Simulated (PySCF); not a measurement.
Several molecules and their computed UV-vis stick spectra, shuffled. Method used: TDDFT wB97X-D/def2-SVPD, vertical, gas phase, core orbitals frozen in the response (PySCF 2.14.0, density-fitted response routines). Geometries: PBE0-D3(BJ)/def2-SVP; one conformer of each isolated species. Triplets are in the Tamm–Dancoff approximation. Relativistic effects are left out although some hold elements past zinc.

A. `CS[Si@@H]1O[SiH2]O[Si@@H](N)O1`
B. `CC[C@@H](O)C1=CC=CC(OC)=C1`
C. `C1[C@H](Br)[C@@H]1Cl`
D. `C=Cc1ccc(O)c2c1C2`
E. `Oc1ccc(C(F)F)cc1`

Lowest singlet levels (six at most, fewer where fewer were computed) with oscillator strengths:

1. 255 nm (f 0.096); 246 nm (f 0.368); 207 nm (f 0.317); 205 nm (f 0.055); 201 nm (f 0.175); 192 nm (f 0.001)
2. 214 nm (f 0.001); 180 nm (f 0.057); 173 nm (f 0.049); 172 nm (f 0.011); 168 nm (f 0.004); 164 nm (f 0.063); T1 5.47 eV
3. 240 nm (f 0.034); 212 nm (f 0.071); 185 nm (f 0.027); 183 nm (f 0.754); 181 nm (f 0.399); 176 nm (f 0.018); T1 4.04 eV
4. 239 nm (f 0.020); 211 nm (f 0.104); 187 nm (f 0.000); 180 nm (f 0.409); 178 nm (f 0.686); 167 nm (f 0.000)
5. 210 nm (f 0.001); 203 nm (f 0.001); 184 nm (f 0.003); 171 nm (f 0.002); 160 nm (f 0.028); 157 nm (f 0.018); T1 5.30 eV

Question: Which spectrum belongs to which structure?

Answer: 1 = D, 2 = A, 3 = B, 4 = E, 5 = C.
- A: S1 at 5.80 eV, HOMO→LUMO (80%); Löwdin shares by element: HOMO sulfur 72%, carbon 11%, silicon 8% or more; LUMO sulfur 35%, silicon 12% or more, carbon 12%, oxygen 6% or more (atoms not listed hold the other 34%); HOMO -8.87 and LUMO 1.75 eV.
- B: S1 at 5.16 eV, HOMO→LUMO (71%), HOMO-1→LUMO+1 (19%); Löwdin shares by element: HOMO carbon 48% or more, oxygen 20% or more (atoms not listed hold the other 33%); LUMO carbon 68% or more (atoms not listed hold the other 32%); HOMO -8.25 and LUMO 1.37 eV.
- C: S1 at 5.89 eV, HOMO→LUMO (92%); Löwdin shares by element: HOMO bromine 61%, carbon 30%; LUMO bromine 48%, carbon 27% or more, chlorine 14%; HOMO -9.69 and LUMO 1.16 eV.
- D: S1 at 4.86 eV, HOMO→LUMO+1 (42%), HOMO→LUMO (28%), HOMO-1→LUMO (26%); Löwdin shares by element: HOMO carbon 45% or more, oxygen 12% (atoms not listed hold the other 44%); LUMO carbon 59% or more (atoms not listed hold the other 41%); HOMO -7.89 and LUMO 0.70 eV.
- E: S1 at 5.19 eV, HOMO→LUMO (69%), HOMO-1→LUMO+1 (20%); Löwdin shares by element: HOMO carbon 50% or more, oxygen 18% (atoms not listed hold the other 32%); LUMO carbon 70% or more (atoms not listed hold the other 30%); HOMO -8.73 and LUMO 1.01 eV.
A and C have S1 within 0.10 eV of each other; their strongest listed levels stand at 7.58 eV (f 0.063) and 7.74 eV (f 0.028).
B and E have S1 within 0.03 eV of each other; their strongest listed levels stand at 6.79 eV (f 0.754) and 6.98 eV (f 0.686).

Timing: 5 timed runs behind this (TDDFT wB97X-D/def2-SVPD; inputs of 9 to 26 atoms) took 92 s to 11 min of wall time each (median 2.4 min), on one thread of Arm Neoverse V1 (where recorded). Some hosts were shared, so the times are rough.
